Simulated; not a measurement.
Cm V, 92 electrons, occupied as [Rn] 5f6. All-electron calculation, scalar-relativistic Kohn-Sham, PBEsol, spin-unpolarised, spherical densities, finite nucleus; Fermi nuclear charge, rms radius 5.8153 fm. Program: a radial shooting solver on a logarithmic mesh with Libxc functionals.

Normalised radial functions P(r) = r R(r), r in bohr:

```
   r/bohr * 4f (the largest magnitude, 1.83, reaches the edge; | marks zero)
 0.001444 *
 0.001681 *
 0.001941 *
 0.002241 *
 0.002589 *
  0.00299 *
  0.00348 *
 0.004019 *
 0.004642 *
 0.005361 *
 0.006241 *
 0.007208 *
 0.008324 *
 0.009613 *
   0.0111 *
  0.01292 *
  0.01493 *
  0.01724 *
  0.01991 *
  0.02299 *
  0.02677 *
  0.03091 |*
   0.0357 |*
  0.04123 | *
  0.04761 |  *
  0.05543 |   *
  0.06402 |     *
  0.07393 |        *
  0.08538 |            *
  0.09861 |                 *
   0.1148 |                       *
   0.1326 |                             *
   0.1531 |                                     *
   0.1768 |                                           *
   0.2042 |                                                 *
   0.2377 |                                                     *
   0.2745 |                                                      *
   0.3171 |                                                    *
   0.3662 |                                              *
   0.4229 |                                       *
   0.4923 |                              *
   0.5686 |                     *
   0.6566 |             *
   0.7583 |       *
   0.8828 |   *
     1.02 | *
    1.177 |*
     1.36 *
     1.57 *
    1.828 *
    2.111 *
    2.438 *
    2.816 *
    3.252 *
    3.786 *
    4.373 *
     5.05 *
```

4f: eigenvalue -511.85 eV, 0 radial nodes, <r> = 0.327 bohr, 90 % of the charge inside 0.505 bohr.

Time and hardware: the run behind this needed 0.22 s of wall time on one thread (processor not recorded).
